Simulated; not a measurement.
## Molecular dynamics of CH₆AlF₃

Input file:

```yaml
crystal:
  periodic: [false, false, false]
  atoms:
    - { symbol: Al, position_ang: [-0.5282, 0.208, 0.1761] }
    - { symbol: H, position_ang: [0.3334, -1.4284, 0.9453] }
    - { symbol: C, position_ang: [-1.1372, 0.1325, -1.6919] }
    - { symbol: F, position_ang: [-1.2155, 0.706, 1.5822] }
    - { symbol: H, position_ang: [1.8591, 0.5062, 1.3219] }
    - { symbol: F, position_ang: [1.3454, 1.1424, 0.4454] }
    - { symbol: H, position_ang: [1.0914, -1.1105, 1.4822] }
    - { symbol: F, position_ang: [2.0058, -0.4886, 1.9707] }
    - { symbol: H, position_ang: [-2.1477, 0.5254, -1.8279] }
    - { symbol: H, position_ang: [-1.1339, -0.8953, -2.0579] }
    - { symbol: H, position_ang: [-0.4726, 0.7023, -2.3461] }
magnetization:
  spin_polarized: true
basis:
  gaussian: { orbitals: "6-31G" }
hamiltonian:
  xc: pbe0
  dispersion: d4
md:
  timestep: 0.5
  n_steps: 150
  ensemble: nve
  temperature: 1000.0
  initial_velocities: maxwell_boltzmann
  seed: 59015
```

Command:

```bash
$ dft run input.yaml --threads 1 --pin off --max-ram 2048MiB --backend cpu --events-out ev --progress --plain --runs-dir out
```

It starts from a rough guess of a transition structure, not a stationary point.

Output, in part (step lines, the closing report, with atoms numbered from 0):

```
md step     0: t =     0.00 fs  T =  1000.0 K  F+E_penalty+E_count = -15869.53216588 eV  E_kin = 1.163340 eV  conserved = -15868.36882589 eV  (27 SCF iters)
[... lines left out ...]
Total energy: -15869.59025611 eV, -583.1966851175 hartree
Atom 0 at    -0.286947     0.661460     0.254078 Å, force    -1.272712    -1.446881    -1.590326 eV/Å
Atom 1 at     0.680715    -4.502951    -0.101900 Å, force    -2.224119     3.598588    -1.968296 eV/Å
Atom 2 at    -1.161336    -0.073180    -1.532191 Å, force    -0.429296     1.104895    -0.197210 eV/Å
Atom 3 at    -1.361740     0.538153     1.609176 Å, force     0.882657     0.445744    -0.428775 eV/Å
Atom 4 at     2.395823     0.106964     1.678182 Å, force     1.069277     1.332982    -1.007362 eV/Å
Atom 5 at     1.329903     1.221921     0.150217 Å, force    -0.057056     0.171393     0.555576 eV/Å
Atom 6 at     0.990810    -5.004849     0.172680 Å, force     2.222700    -3.593754     1.967744 eV/Å
Atom 7 at     1.827440    -0.475475     2.094952 Å, force    -1.338760    -1.229358     0.725476 eV/Å
Atom 8 at    -1.753954     0.780086    -2.087199 Å, force     1.900815    -1.167800     0.525655 eV/Å
Atom 9 at    -2.060032    -0.620683    -1.206049 Å, force     0.485749    -0.674445     0.243575 eV/Å
Atom 10 at    -0.483768    -0.728646    -2.215310 Å, force    -1.239256     1.458634     1.173943 eV/Å
Dipole moment:     0.111612     0.158552    -0.462896 e Å
```

The steps, from the saved trajectory:

```
time (fs)  T (K)  potential energy less start (eV)  conserved less start (meV/atom)
        0   1000                             0.000                             0.00
      2.5    643                             0.426                             0.90
        5    867                             0.159                             0.35
      7.5    826                             0.209                             0.56
       10    928                             0.090                             0.58
     12.5   1034                            -0.034                             0.51
       15   1261                            -0.303                             0.11
     17.5   1176                            -0.197                             0.68
       20   1273                            -0.311                             0.60
     22.5   1409                            -0.476                            -0.09
       25   1078                            -0.084                             0.60
     27.5   1183                            -0.213                             0.01
       30   1138                            -0.159                             0.16
     32.5   1383                            -0.441                             0.43
       35   1422                            -0.488                             0.24
     37.5   1441                            -0.515                            -0.17
       40   1001                             0.008                             0.85
     42.5   1321                            -0.372                             0.12
       45   1278                            -0.320                             0.40
     47.5   1302                            -0.348                             0.30
       50   1242                            -0.277                             0.38
     52.5   1105                            -0.113                             0.88
       55   1262                            -0.301                             0.37
     57.5   1173                            -0.197                             0.37
       60    885                             0.145                             1.02
     62.5    870                             0.157                             0.49
       65    980                             0.029                             0.46
     67.5    939                             0.082                             1.00
       70   1039                            -0.042                             0.34
     72.5    999                             0.006                             0.45
       75   1059                            -0.058                             0.97
```

All steps were run. The conserved energy stayed within 1.1 meV per atom of its start (net change 0.97 meV per atom), so the integration is sound. A run of 0.075 ps of so small a system gives no equilibrium averages. The orbitals were unrestricted but ended closed-shell. Limits of this set-up: no polarisation functions.

The planned step would form Al1–F6, H5–F8, H2–H7 and break Al1–H2, H5–F6, H7–F8. These pairs go: Al1–F6 2.11 → 1.71 Å, H5–F8 1.20 → 0.91 Å, H2–H7 0.98 → 0.65 Å, Al1–H2 2.00 → 5.27 Å, H5–F6 1.20 → 2.17 Å, H7–F8 1.21 → 4.99 Å. In the last frame they stand as after the step (other bonds may differ from the relaxed reactants and products). It ends as CH3AlF2 + FH + H2. Pairs count as bonded within 1.25 times the sum of covalent radii (0.12 Å more for H–H).

Last frame:

```xyz
11
Properties=species:S:1:pos:R:3
Al -0.287 0.661 0.254
H 0.681 -4.503 -0.102
C -1.161 -0.073 -1.532
F -1.362 0.538 1.609
H 2.396 0.107 1.678
F 1.330 1.222 0.150
H 0.991 -5.005 0.173
F 1.827 -0.475 2.095
H -1.754 0.780 -2.087
H -2.060 -0.621 -1.206
H -0.484 -0.729 -2.215
```

The run took 11 min on 1 thread of Arm Neoverse V1 (shared host), peak memory 0.19 GiB.
